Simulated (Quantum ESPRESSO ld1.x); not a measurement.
Values are calculated unless marked as measured or tabulated.
U III, configuration [Rn] 5f4 (the NIST ground configuration).

Code: ld1.x of Quantum ESPRESSO 7.5. Model: Dirac Kohn-Sham, PBEsol, spin-unpolarised, spherical densities, point nucleus; open shells fill j = l - 1/2 first.

Energy parts (eV):
| part | energy |
|---|---|
| total | -763970 |
| kinetic | 937537 |
| electron-nucleus | -1972878 |
| Hartree | 284206 |
| exchange-correlation | -12835 |

Orbitals (lengths in bohr, moments of r in powers of bohr; r(max) is where P^2 peaks):
| orbital | occ. | eigenvalue (eV) | r(max) | <r^4> |
|---|---|---|---|---|
| 1s1/2 | 2 | -115807 | 0.008112 | 1.955e-07 |
| 2s1/2 | 2 | -21634.1 | 0.04853 | 0.00002655 |
| 2p1/2 | 2 | -20857.2 | 0.03464 | 0.00001521 |
| 2p3/2 | 4 | -17029.2 | 0.04358 | 0.00002873 |
| 3s1/2 | 2 | -5466.31 | 0.1370 | 0.0009450 |
| 3p1/2 | 2 | -5114.25 | 0.1268 | 0.0008024 |
| 3p3/2 | 4 | -4232.27 | 0.1446 | 0.001276 |
| 3d3/2 | 4 | -3676.58 | 0.1112 | 0.0008075 |
| 3d5/2 | 6 | -3497.70 | 0.1159 | 0.0009221 |
| 4s1/2 | 2 | -1398.27 | 0.3049 | 0.01921 |
| 4p1/2 | 2 | -1239.92 | 0.3009 | 0.01959 |
| 4p3/2 | 4 | -1009.91 | 0.3355 | 0.02989 |
| 4d3/2 | 4 | -758.249 | 0.3232 | 0.03140 |
| 4d5/2 | 6 | -715.971 | 0.3332 | 0.03530 |
| 4f5/2 | 6 | -385.161 | 0.2834 | 0.03781 |
| 4f7/2 | 8 | -374.149 | 0.2877 | 0.04002 |
| 5s1/2 | 2 | -316.905 | 0.6341 | 0.3493 |
| 5p1/2 | 2 | -255.540 | 0.6527 | 0.4217 |
| 5p3/2 | 4 | -201.152 | 0.7250 | 0.6520 |
| 5d3/2 | 4 | -111.721 | 0.7849 | 1.131 |
| 5d5/2 | 6 | -103.710 | 0.8088 | 1.292 |
| 6s1/2 | 2 | -57.6767 | 1.360 | 8.836 |
| 6p1/2 | 2 | -40.3316 | 1.490 | 14.63 |
| 6p3/2 | 4 | -31.7974 | 1.692 | 25.08 |
| 5f5/2 | 4 | -13.4505 | 1.071 | 20.19 |
| 5f7/2 | 0 | -12.6865 | 1.095 | 23.74 |

The highest occupied level is 5f5/2 at -13.451 eV. The density falls to 0.001 e/bohr^3 at r = 3.84 bohr. For comparison, the ionisation energy in NIST's Atomic Spectra Database is 19.8 eV (measured). In exact Kohn-Sham theory the highest level is minus the ionisation energy, but local and semilocal functionals leave it too shallow, through self-interaction and a potential that decays too fast; potentials with the right tail come closer. Summed over all electrons, <r^2> = 58.19 bohr^2, which gives a Langevin (diamagnetic) susceptibility term of -46.1 x 10^-6 cm^3/mol.

Beside tabulated values, note that spin-unpolarised runs miss the spin-polarisation part of the exchange energy of open shells.

Time and hardware: the calculation behind this took 0.92 s (wall time) on one thread (processor not recorded).
